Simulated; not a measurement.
Cost and result up the ladder for Ag(CO)(vinyl) (C₃H₃AgO) (8 atoms). The state is a singlet with charge 0. Geometry: r2SCAN-D4/def2-SVP.

```
atom   x (Å)   y (Å)   z (Å)
 Ag1  -0.685  -0.546   0.764
  C2  -2.288  -0.871   1.928
  O3  -3.200  -1.033   2.584
  C4   0.942  -0.188  -0.424
  C5   1.102   0.873  -1.239
  H6   1.777  -0.909  -0.420
  H7   0.348   1.664  -1.339
  H8   2.004   1.009  -1.855
```

The program on 4 threads of Arm Neoverse V2 on a shared host. Times are rough, and most runs start from the orbitals of an earlier one. PBE0-D4/def2-TZVPD serves as the yardstick here, not as an exact answer. Differences are given only for rows in sets of like size (and for xTB, whose basis is part of the method), since another set adds its own error. Binding counts from free atoms at the same level (Ag doublet, C triplet, O triplet, H doublet; other spins of the atoms weren't run), without zero-point energy or a counterpoise term.

In the def2 sets Ag takes a core potential; there is no spin–orbit coupling. B3LYP takes the VWN-RPA correlation. HSE06 is defined as in plane-wave codes, on full-range PBE exchange. Correlated methods freeze 4 core orbitals; core or outer-core shells of Ag are correlated, in sets that lack core-valence functions.

Correlated methods converge slowly with the basis.

```csv
level,functions,wall time
PBE-D4/def2-SVP,102,0.7 s
LDA (SPW92)/def2-TZVP,182,0.75 s
PBE0-D4/def2-SVP,102,0.8 s
PBE-D4/def2-TZVP,182,1.2 s
revPBE-D4/def2-TZVP,182,1.2 s
B3LYP-D4/def2-TZVP,182,1.6 s
HSE06-D4/def2-TZVP,182,1.6 s
PBE-D4/def2-TZVPD,218,1.8 s
PBE0-D4/def2-TZVPD,218,2.1 s
PBE0-D4/def2-TZVP (with forces),182,2.2 s
r2SCAN-D4/def2-TZVP,182,2.5 s
r2SCAN-D4/def2-TZVPD,218,3.4 s
CCSD(T)/def2-TZVP,182,70 s
```

Question: Estimate what each level gives for the binding energy per atom (eV).

Answer: 
```
                          level  binding energy per atom (eV)  difference from PBE0-D4/def2-TZVPD (eV)                         remarks
                PBE-D4/def2-SVP                          4.41                                        –                               –
          LDA (SPW92)/def2-TZVP                          4.93                                     0.72                               –
               PBE0-D4/def2-SVP                          4.24                                        –                               –
               PBE-D4/def2-TZVP                          4.37                                     0.17                               –
            revPBE-D4/def2-TZVP                          4.24                                     0.03                               –
             B3LYP-D4/def2-TZVP                          4.18                                    -0.03                               –
             HSE06-D4/def2-TZVP                          4.21                                     0.00                               –
              PBE-D4/def2-TZVPD                          4.37                                     0.17                               –
             PBE0-D4/def2-TZVPD                          4.20                                     0.00                               –
PBE0-D4/def2-TZVP (with forces)                          4.20                                     0.00                               –
            r2SCAN-D4/def2-TZVP                          4.23                                     0.03                               –
           r2SCAN-D4/def2-TZVPD                          4.23                                     0.03                               –
              CCSD(T)/def2-TZVP                          4.09                                    -0.11  test for broken spin undecided
```
